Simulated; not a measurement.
`BB1OC1F` + H₂ → `BB1CO1` + H–F at 500 K and 1 bar (hydrogenolysis of a C–F bond).

Gas-phase electronic energies from the program, PBE0-D4/def2-TZVP geometries. CCSD(T)/CBS is the MP2 limit (def2-TZVPP, def2-QZVPP) plus CCSD(T) − MP2 in def2-TZVPP, frozen cores. This one scheme is used for every species.

```csv
species,CCSD(T)/CBS energy (Eh),H − E (kJ/mol),S (J/(mol·K))
`BB1OC1F`,-264.35927,159.8,354.8
H₂,-1.17544,41.0,145.5
`BB1CO1`,-165.17216,175.4,330.9
H–F,-100.39570,39.4,188.7
```

H − E and S are ideal-gas, rigid-rotor, harmonic terms from PBE0-D4/def2-TZVP, for one conformer and one mirror image of each species. For small species the MP2-based limit differs from directly extrapolated CCSD(T) by up to some mEh (0.8 for H₂); such offsets cancel only in part. 1 Eh = 2625.50 kJ/mol, R = 8.31446 J/(mol·K).

By hand: ΔE, ΔH, ΔS and ΔG.

ΔE = (-165.17216) + (-100.39570) − (-264.35927) − (-1.17544) = -0.03315 Eh = -87.0 kJ/mol. Δ(H − E) = 175.4 + 39.4 − 159.8 − 41.0 = 14.0, so ΔH = -73.0 kJ/mol. ΔS = 330.9 + 188.7 − 354.8 − 145.5 = 19.3 J/(mol·K). ΔG = -73.0 − 500 × (19.3)/1000 = -82.7 kJ/mol.

By hand: the equilibrium constant, and the temperature at which ΔG would vanish if ΔH and ΔS stayed fixed.

log₁₀ K = −ΔG/(RT ln 10) = 8.6. ΔH and −TΔS have one sign here, so there is no such temperature.

ΔH outweighs TΔS. A doubt of 5 kJ/mol in ΔE shifts log₁₀ K by 0.5 here. Other conformers and mirror images would add mixing entropy, several J/(mol·K) or more a flexible species. These are equilibria of isolated gas molecules and say nothing of rates. Largest T1 diagnostic: 0.016 (customary marks: 0.02 for closed shells, 0.045 for open ones).

Wall-clock times of runs on species here (2 to 8 atoms): CCSD(T)/def2-QZVPP single point (2 runs), 0.15 to 0.75 s each; PBE0-D4/def2-TZVP relaxation (4 runs), 0.15 to 34 s each; MP2/def2-QZVPP single point (2 runs), 13 to 18 s each; PBE0-D4/def2-TZVP vibrational analysis (4 runs), 0.15 s to 1.8 min each. They ran on 2 threads of Arm Neoverse V1 (where recorded). Some hosts were shared with other jobs. The program was a development build.
